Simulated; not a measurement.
Reactions of BClH5NOSi, SMILES `N[SiH2]B(O)Cl`.

Computed with an electronic-structure code on PBE0-D4/def2-TZVP structures; ΔE is electronic, products minus reactants. CBS: MP2 limit from def2 TZ/QZ plus the TZ coupled-cluster correction, frozen cores. This one scheme is used for every species. DFT in def2-TZVPP. For Se outer-core shells are correlated without core-valence functions, which leaves a few kJ/mol of doubt a bond. Scalar relativity is left out up to krypton. One conformer a species, not always the lowest.

| reaction | B2PLYP (eV) | MP2/CBS(def2) (eV) | ωB97X-V (eV) | PBE0-D4 (eV) |
| --- | --- | --- | --- | --- |
| `N[SiH2]B(O)Cl` + `OCO` → `N[SiH2]OCO` + `OBCl` | -1.39 | -1.42 | -1.33 | -1.21 |
| `N[SiH2]B(O)Cl` + `N[SiH](N)F` → `N[SiH2]N[SiH](N)F` + `OBCl` | -1.04 | -1.11 | -1.01 | -0.95 |
| `N[SiH2]B(O)Cl` + `N[SiH](O)F` → `N[SiH2]O[SiH](N)F` + `OBCl` | -1.63 | -1.66 | -1.58 | -1.47 |
| `N[SiH2]B(O)Cl` + `N[Si](O)(O)O` → `N[SiH2]O[Si](N)(O)O` + `OBCl` | -1.64 | -1.68 | -1.60 | -1.50 |
| `N[SiH2]B(O)Cl` + `Cl[CH2][AlH][SeH]` → `OB(Cl)CCl` + `N[SiH2][AlH][SeH]` | -0.34 | -0.29 | -0.35 | -0.42 |
| `N[SiH2]B(O)Cl` + CH₃SH → `CSB(O)Cl` + `N[SiH3]` | -0.95 | -1.03 | -0.92 | -0.91 |
| `N[SiH2]B(O)Cl` + `O=C/C=C\O` → `O[B-]1(Cl)OC=CC=[O+]1` + `N[SiH3]` | -1.42 | -1.50 | -1.48 | -1.39 |
| `N[SiH2]B(O)Cl` + H₂Se → `N[SiH2][SeH]` + `OBCl` | -1.03 | -1.12 | -0.97 | -0.98 |
| `N[SiH2]B(O)Cl` + `[SiH3]Cl` → `N[SiH2][SiH2]Cl` + `OBCl` | -0.22 | -0.23 | -0.23 | -0.27 |

Task: Give the CCSD(T)/CBS values in the same order. (Estimate.)

Result: The calculation gave: -1.34, -1.04, -1.60, -1.62, -0.32, -0.93, -1.45, -1.02, -0.22 eV.

Largest T1 diagnostic: 0.018, for `O=C/C=C\O`.

Wall times of runs on species here (3 to 15 atoms): PBE0-D4/def2-TZVPP single point (22 runs), 0.35 to 5.5 s each on 2 to 8 threads, plus one NVIDIA H100 GPU for 3 of the runs; PBE0-D4/def2-TZVP vibrational analysis (13 runs), 4.5 s to 3.5 min each on 2 to 8 threads. They ran on various AMD EPYC, Arm Neoverse and Intel Xeon processors (where recorded). Some hosts and some GPUs were shared, and the program was a development build.
